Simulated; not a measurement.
Values are calculated unless marked as measured or tabulated.
Problem. These are the eigenvalues of the occupied orbitals of an atom or ion with whole-number occupations (Ry). Level of theory: scalar-relativistic Kohn-Sham, XLYP, spin-polarised, spherical densities, finite nucleus; Fermi nuclear charge, rms radius of each element as measured or else 0.836 A^(1/3) + 0.57 fm (a radial shooting solver on a logarithmic mesh with Libxc functionals).

orbital  eigenvalue
1s up     -8750.921
1s down   -8750.918
2s up     -1644.515
2s down   -1644.513
2p up     -1362.404
2p down   -1362.401
3s up     -417.8993
3s down   -417.8636
3p up     -339.7510
3p down   -339.7138
3d up     -272.8198
3d down   -272.7905
4s up     -108.3438
4s down   -108.3184
4p up     -82.81109
4p down   -82.78944
4d up     -57.42495
4d down   -57.40133
4f up     -30.66032
4f down   -30.62432
5s up     -25.45959
5s down   -25.34030
5p up     -17.53868
5p down   -17.38247
5d up      -9.29058
5d down    -9.09295
6s up      -5.36616
6s down    -5.12399
6p up      -3.45155
6p down    -3.24731
5f up      -1.97371

Which element is it, and in what charge state? The configuration may be excited. Open shells, if any, are filled with parallel spins first.

Solution. Z = 93, neptunium, charge +3: Np3+ in [Hg] 5f5 6p5. The list shows which subshells hold electrons but not how many an open one holds; the 1s level, -4375.5 hartree, gives Z - s = 93.5 by -(Z - s)^2/2, which with screening and relativity narrows Z to a few neighbours, and the depths of the outer levels then fix element, charge and occupations together.

Run time: the calculation behind this needed 0.59 s (wall time) on one thread (processor not recorded).
